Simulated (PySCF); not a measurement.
Record of a relaxation.

Compound: ZrCp2Cl2, C10H10Cl2Zr (singlet state).
Bonds: Zr1–C2, Zr1–C3, Zr1–C4, Zr1–C5, Zr1–C6, Zr1–C12, Zr1–C13, Zr1–C14, Zr1–C15, Zr1–C16, Zr1–Cl22, Zr1–Cl23, C2–C3, C2–C6, C3–C4, C4–C5, C5–C6, C12–C13, C12–C16, C13–C14, C14–C15, C15–C16. Hydrogens: H7 on C2; H8 on C3; H9 on C4; H10 on C5; H11 on C6; H17 on C12; H18 on C13; H19 on C14; H20 on C15; H21 on C16.

Computed by this run: PySCF 2.14.0, PBE0-D3(BJ)/def2-SVP geometry optimisation, gas phase, def2 core potentials past Kr; density fitting, grid level 1; the optimiser is geomeTRIC in internal coordinates, started from a GFN2-xTB structure. 7 of its 15 geometries are shown. The frame can shift and turn from step to step; on so coarse a grid that alone can change the energy by a few meV, and forces under 0.02 eV/Å are noise.

Step 0: E = -36829.1928 eV, largest atomic force 1.278 eV/Å
```
atom  x, y, z in Å  |  force x, y, z in eV/Å
Zr1     0.693   -0.001    0.001   -0.831  -0.008  -0.008
C2     -1.318    0.187    1.448    0.034   0.076   0.559
C3     -0.404    1.182    1.867   -0.319  -0.250   0.389
C4      0.720    0.528    2.432   -0.233  -0.256   0.423
C5      0.509   -0.862    2.341   -0.218   0.293   0.456
C6     -0.741   -1.079    1.712   -0.117   0.207   0.351
H7     -2.335    0.362    1.120   -0.096   0.041  -0.372
H8     -0.587    2.251    1.884    0.077   0.189  -0.241
H9      1.553    1.014    2.927    0.250   0.071  -0.167
H10     1.148   -1.630    2.760    0.243  -0.127  -0.180
H11    -1.234   -2.039    1.605    0.009  -0.190  -0.280
C12    -1.172   -0.618   -1.529    0.105  -0.080  -0.458
C13     0.010   -1.164   -2.076   -0.343   0.212  -0.469
C14     0.848   -0.090   -2.464   -0.282   0.062  -0.360
C15     0.178    1.118   -2.163   -0.259  -0.233  -0.490
C16    -1.065    0.795   -1.576    0.073  -0.003  -0.394
H17    -2.060   -1.180   -1.262   -0.069  -0.116   0.338
H18     0.199   -2.214   -2.267    0.149  -0.189   0.210
H19     1.796   -0.180   -2.983    0.246  -0.009   0.162
H20     0.517    2.113   -2.428    0.177   0.165   0.205
H21    -1.856    1.502   -1.353   -0.053   0.142   0.325
Cl22    2.296    1.691    0.013    0.726   1.050   0.000
Cl23    2.303   -1.686   -0.010    0.730  -1.050   0.000
```

Step 2: E = -36829.5063 eV, largest atomic force 0.343 eV/Å
```
atom  x, y, z in Å  |  force x, y, z in eV/Å
Zr1     0.682   -0.002   -0.001    0.341   0.000   0.028
C2     -1.338    0.197    1.483   -0.016   0.007   0.112
C3     -0.423    1.188    1.905   -0.032  -0.020   0.124
C4      0.705    0.531    2.470   -0.086   0.015   0.094
C5      0.492   -0.857    2.379   -0.093  -0.002   0.100
C6     -0.760   -1.072    1.744    0.000   0.021   0.091
H7     -2.333    0.376    1.079    0.081  -0.007  -0.100
H8     -0.576    2.266    1.862    0.051  -0.028  -0.093
H9      1.576    1.019    2.904    0.026  -0.007  -0.107
H10     1.169   -1.633    2.735    0.032   0.019  -0.118
H11    -1.228   -2.042    1.571    0.055   0.030  -0.095
C12    -1.185   -0.626   -1.555    0.011   0.004  -0.085
C13    -0.010   -1.170   -2.117   -0.051   0.024  -0.138
C14     0.831   -0.096   -2.506   -0.069  -0.010  -0.103
C15     0.163    1.113   -2.205   -0.081  -0.033  -0.124
C16    -1.076    0.793   -1.602    0.019  -0.011  -0.081
H17    -2.050   -1.194   -1.212    0.068   0.025   0.097
H18     0.210   -2.229   -2.248    0.042   0.031   0.103
H19     1.813   -0.187   -2.969    0.020  -0.002   0.091
H20     0.535    2.115   -2.411    0.042  -0.029   0.110
H21    -1.842    1.510   -1.305    0.062  -0.027   0.096
Cl22    2.320    1.789    0.008   -0.212  -0.074   0.001
Cl23    2.325   -1.788   -0.010   -0.212   0.074  -0.003
```

Step 5: E = -36829.5457 eV, largest atomic force 0.048 eV/Å
```
atom  x, y, z in Å  |  force x, y, z in eV/Å
Zr1     0.676   -0.003    0.001    0.047   0.010  -0.003
C2     -1.339    0.208    1.479    0.008   0.007  -0.004
C3     -0.425    1.197    1.906   -0.018  -0.008  -0.001
C4      0.698    0.539    2.474   -0.003  -0.014  -0.001
C5      0.483   -0.849    2.383   -0.004   0.011   0.001
C6     -0.765   -1.062    1.743   -0.011   0.001  -0.002
H7     -2.311    0.389    1.025   -0.006   0.002   0.004
H8     -0.554    2.275    1.818   -0.001   0.001   0.002
H9      1.589    1.026    2.866    0.000  -0.001   0.005
H10     1.178   -1.626    2.694    0.000   0.000   0.005
H11    -1.214   -2.030    1.524   -0.003   0.000   0.001
C12    -1.184   -0.631   -1.543    0.004  -0.007   0.003
C13    -0.017   -1.179   -2.118   -0.010   0.002   0.000
C14     0.822   -0.109   -2.516   -0.014  -0.002   0.009
C15     0.158    1.102   -2.214   -0.003  -0.011  -0.005
C16    -1.072    0.787   -1.595   -0.001   0.005   0.005
H17    -2.027   -1.196   -1.146   -0.004   0.000  -0.002
H18     0.220   -2.238   -2.203   -0.003  -0.001  -0.004
H19     1.816   -0.204   -2.948   -0.001   0.001  -0.007
H20     0.552    2.103   -2.380   -0.002   0.000  -0.005
H21    -1.815    1.505   -1.250   -0.002   0.003  -0.002
Cl22    2.265    1.812    0.005    0.011   0.037   0.002
Cl23    2.266   -1.817   -0.008    0.015  -0.035   0.000
```

Step 7: E = -36829.5476 eV, largest atomic force 0.040 eV/Å
```
atom  x, y, z in Å  |  force x, y, z in eV/Å
Zr1     0.681   -0.003    0.002    0.036   0.011  -0.013
C2     -1.336    0.215    1.477   -0.004   0.002   0.009
C3     -0.422    1.203    1.904   -0.009  -0.005  -0.003
C4      0.700    0.543    2.474   -0.006  -0.012   0.002
C5      0.482   -0.845    2.385   -0.006   0.007   0.004
C6     -0.766   -1.055    1.744   -0.007  -0.001  -0.007
H7     -2.309    0.397    1.024    0.000   0.002  -0.003
H8     -0.550    2.281    1.815    0.002   0.001   0.001
H9      1.590    1.029    2.869    0.001   0.001  -0.001
H10     1.175   -1.622    2.700    0.000  -0.001   0.001
H11    -1.217   -2.023    1.526    0.000  -0.001   0.002
C12    -1.183   -0.634   -1.536   -0.003  -0.003  -0.004
C13    -0.019   -1.185   -2.114   -0.011   0.000   0.001
C14     0.820   -0.117   -2.518   -0.017  -0.006   0.005
C15     0.160    1.095   -2.218    0.000  -0.007  -0.004
C16    -1.069    0.784   -1.593   -0.003   0.004   0.003
H17    -2.026   -1.195   -1.138   -0.001   0.000   0.002
H18     0.214   -2.245   -2.199    0.001  -0.001   0.000
H19     1.811   -0.216   -2.958    0.003   0.002   0.003
H20     0.554    2.095   -2.391   -0.001   0.001   0.000
H21    -1.810    1.505   -1.250    0.000   0.002   0.001
Cl22    2.260    1.823    0.002    0.010   0.005   0.001
Cl23    2.259   -1.831   -0.005    0.014  -0.002   0.003
```

Step 9: E = -36829.5477 eV, largest atomic force 0.041 eV/Å
```
atom  x, y, z in Å  |  force x, y, z in eV/Å
Zr1     0.684   -0.003    0.001    0.040   0.009   0.002
C2     -1.336    0.220    1.475   -0.006  -0.003   0.000
C3     -0.420    1.206    1.901    0.004   0.000  -0.001
C4      0.701    0.545    2.473   -0.008   0.003   0.001
C5      0.481   -0.842    2.385   -0.009  -0.008  -0.003
C6     -0.767   -1.052    1.744    0.003   0.000  -0.003
H7     -2.308    0.403    1.021    0.004   0.001  -0.001
H8     -0.546    2.285    1.812    0.003   0.000   0.000
H9      1.591    1.030    2.869    0.000  -0.001  -0.002
H10     1.171   -1.620    2.703    0.001   0.001  -0.002
H11    -1.220   -2.019    1.527    0.001   0.001   0.001
C12    -1.184   -0.634   -1.533   -0.006   0.004  -0.001
C13    -0.023   -1.189   -2.111   -0.001  -0.003   0.005
C14     0.819   -0.123   -2.518   -0.011  -0.006  -0.006
C15     0.160    1.091   -2.220   -0.002   0.002   0.003
C16    -1.068    0.784   -1.593   -0.003  -0.004  -0.001
H17    -2.028   -1.194   -1.132    0.002   0.001   0.000
H18     0.209   -2.249   -2.195    0.002   0.001   0.001
H19     1.809   -0.224   -2.959    0.000  -0.001   0.003
H20     0.555    2.090   -2.395    0.003  -0.001   0.001
H21    -1.807    1.506   -1.250    0.003   0.000  -0.001
Cl22    2.265    1.823   -0.002   -0.010  -0.015   0.002
Cl23    2.263   -1.833   -0.003   -0.006   0.019   0.000
```

Step 12: E = -36829.5475 eV, largest atomic force 0.026 eV/Å
```
atom  x, y, z in Å  |  force x, y, z in eV/Å
Zr1     0.684   -0.003    0.001    0.025   0.008   0.002
C2     -1.335    0.220    1.475   -0.002  -0.001   0.002
C3     -0.419    1.207    1.901    0.000  -0.001  -0.001
C4      0.701    0.545    2.473   -0.007  -0.001   0.002
C5      0.480   -0.842    2.385   -0.007  -0.003  -0.001
C6     -0.768   -1.051    1.743    0.001   0.000  -0.002
H7     -2.308    0.403    1.021    0.001   0.002  -0.001
H8     -0.545    2.285    1.811    0.003   0.000   0.001
H9      1.591    1.030    2.868    0.001  -0.001  -0.001
H10     1.170   -1.621    2.703    0.001   0.001  -0.001
H11    -1.220   -2.018    1.527    0.000   0.000   0.001
C12    -1.184   -0.634   -1.533   -0.004   0.003  -0.001
C13    -0.023   -1.189   -2.111   -0.002  -0.003   0.004
C14     0.818   -0.124   -2.518   -0.012  -0.004  -0.005
C15     0.160    1.091   -2.220   -0.002   0.000   0.002
C16    -1.068    0.784   -1.593   -0.002  -0.003  -0.002
H17    -2.029   -1.193   -1.131    0.000   0.000   0.001
H18     0.208   -2.249   -2.194    0.001   0.000   0.001
H19     1.809   -0.225   -2.959    0.001  -0.001   0.002
H20     0.556    2.089   -2.395    0.003  -0.001   0.000
H21    -1.807    1.506   -1.250    0.002   0.002  -0.001
Cl22    2.266    1.822   -0.002   -0.003  -0.005   0.002
Cl23    2.263   -1.832   -0.002    0.001   0.009  -0.001
```

Step 14: E = -36829.5475 eV, largest atomic force 0.022 eV/Å
```
atom  x, y, z in Å  |  force x, y, z in eV/Å
Zr1     0.684   -0.003    0.001    0.020   0.008   0.001
C2     -1.335    0.221    1.475   -0.001  -0.001   0.002
C3     -0.419    1.207    1.901   -0.001  -0.001  -0.001
C4      0.701    0.545    2.472   -0.006  -0.003   0.002
C5      0.480   -0.842    2.385   -0.006  -0.002  -0.001
C6     -0.768   -1.051    1.743   -0.001  -0.001  -0.002
H7     -2.308    0.404    1.020    0.001   0.002  -0.001
H8     -0.545    2.285    1.811    0.003   0.000   0.001
H9      1.591    1.030    2.868    0.001  -0.001  -0.001
H10     1.170   -1.621    2.702    0.001   0.001  -0.001
H11    -1.221   -2.018    1.527    0.000   0.000   0.001
C12    -1.185   -0.634   -1.533   -0.003   0.002  -0.001
C13    -0.024   -1.189   -2.111   -0.002  -0.003   0.004
C14     0.818   -0.124   -2.518   -0.011  -0.003  -0.004
C15     0.160    1.091   -2.220   -0.001   0.000   0.001
C16    -1.068    0.784   -1.593   -0.002  -0.002  -0.002
H17    -2.029   -1.193   -1.131    0.000   0.000   0.001
H18     0.208   -2.250   -2.193    0.001   0.000   0.001
H19     1.809   -0.225   -2.959    0.001  -0.001   0.002
H20     0.556    2.089   -2.396    0.003  -0.001   0.000
H21    -1.807    1.506   -1.250    0.002   0.002  -0.001
Cl22    2.266    1.821   -0.002    0.000  -0.002   0.001
Cl23    2.263   -1.832   -0.002    0.004   0.006  -0.001
```

**Question.** Summarise the path.

**Answer.** The energy falls by 0.3547 eV from step 0 to step 14; nine tenths of that is first reached at step 3. It never rises by more than 0.2 meV. The largest force goes from 1.278 to 0.022 eV/Å. Among the bonds Zr1–Cl23 changes most (a near tie, within 0.001 Å, with another), from 2.330 to 2.415 Å; the atoms move by 0.076 Å rms after alignment.

**Question.** Follow the three bonds and two angles with the largest change from start to end.

**Answer.** 
| step | E above end (eV) | largest force (eV/Å) | Zr1–Cl23 (Å) | Zr1–Cl22 (Å) | Zr1–C14 (Å) | Zr1–C16–H21 (°) | Zr1–C12–H17 (°) |
| --- | --- | --- | --- | --- | --- | --- | --- |
| 0 | 0.3547 | 1.278 | 2.330 | 2.330 | 2.471 | 126.4 | 126.2 |
| 1 | 0.1086 | 0.396 | 2.425 | 2.425 | 2.503 | 124.0 | 123.9 |
| 2 | 0.0412 | 0.343 | 2.427 | 2.427 | 2.511 | 121.8 | 121.7 |
| 3 | 0.0039 | 0.145 | 2.417 | 2.417 | 2.521 | 119.0 | 118.8 |
| 4 | 0.0031 | 0.100 | 2.414 | 2.414 | 2.521 | 118.9 | 118.8 |
| 5 | 0.0018 | 0.048 | 2.412 | 2.411 | 2.524 | 118.9 | 118.8 |
| 6 | 0.0007 | 0.036 | 2.413 | 2.412 | 2.526 | 119.0 | 118.8 |
| 7 | -0.0001 | 0.040 | 2.415 | 2.414 | 2.526 | 119.0 | 118.9 |
| 8 | -0.0002 | 0.043 | 2.416 | 2.415 | 2.526 | 119.0 | 118.9 |
| 9 | -0.0002 | 0.041 | 2.417 | 2.416 | 2.525 | 119.0 | 118.9 |
| 10 | 0.0000 | 0.032 | 2.416 | 2.415 | 2.525 | 119.0 | 118.9 |
| 11 | -0.0001 | 0.033 | 2.416 | 2.415 | 2.525 | 119.0 | 118.9 |
| 12 | 0.0000 | 0.026 | 2.416 | 2.415 | 2.525 | 119.0 | 118.9 |
| 13 | 0.0000 | 0.024 | 2.416 | 2.415 | 2.525 | 119.0 | 118.9 |
| 14 | 0.0000 | 0.022 | 2.415 | 2.415 | 2.525 | 119.0 | 118.9 |

What follows is the cost of the whole optimisation. Time: 15 min of wall time; peak memory 1.7 GiB. Hardware: one thread, Arm Neoverse V2 (aarch64) (shared host).
